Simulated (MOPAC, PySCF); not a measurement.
decaborane(14), B10H14, neutral singlet in the gas phase. 

Z-matrix (Å, degrees):
```
B
H 1 1.1982
B 1 1.7519 2 114.38
H 3 1.1963 1 124.10 2 -6.51
H 3 1.3270 4 105.00 1 163.92
B 5 1.3393 3 84.47 4 115.97
H 6 1.1957 5 107.50 3 -123.82
H 6 1.3394 7 107.50 5 98.47
B 8 1.3270 6 84.47 7 123.81
H 9 1.1963 8 105.00 6 -115.96
B 6 1.7289 7 130.83 5 -130.76
H 11 1.1965 6 120.33 7 0.00
B 9 1.7519 10 124.10 8 163.92
H 13 1.1982 9 114.38 10 6.51
B 13 1.7519 14 114.38 9 76.68
H 15 1.1963 13 124.10 14 -6.51
H 15 1.3270 16 105.00 13 163.92
B 17 1.3393 15 84.47 16 115.97
H 18 1.1957 17 107.50 15 -123.82
H 18 1.3394 19 107.50 17 98.47
B 20 1.3270 18 84.47 19 123.82
H 21 1.1963 20 105.00 18 -115.96
B 18 1.7289 19 130.83 17 -130.76
H 23 1.1965 18 120.33 19 0.00
```
Charge 0, multiplicity 1.

All levels are single points at this geometry (B3LYP-D3(BJ)/def2-SVP); Pople sets use spherical d functions. Orbital energies aren't observables, and empty levels follow the basis.

```csv
level,HOMO (eV),LUMO (eV),gap (eV),dipole (D),"vertical IE, Delta-SCF (eV)"
B3LYP-D3(BJ)/def2-SVP in PySCF,-8.33,-2.88,5.45,3.19,10.16
PBE-D3(BJ)/def2-SVP in PySCF,-7.57,-3.57,4.00,3.09,–
ωB97X-D3(BJ)/def2-SVP in PySCF,-10.72,-0.82,9.90,3.36,10.43
B3LYP/6-31G* in PySCF,-8.19,-2.70,5.50,3.05,10.05
PBE/6-31G* in PySCF,-7.45,-3.40,4.05,2.98,9.92
HF/6-31G* in PySCF,-10.42,0.81,11.24,3.25,9.39
AM1 in MOPAC,-9.30,-0.37,8.93,2.91,–
PM3 in MOPAC,-11.78,-2.46,9.32,6.02,–
PM7 in MOPAC,-10.80,-3.85,6.95,5.50,–
```
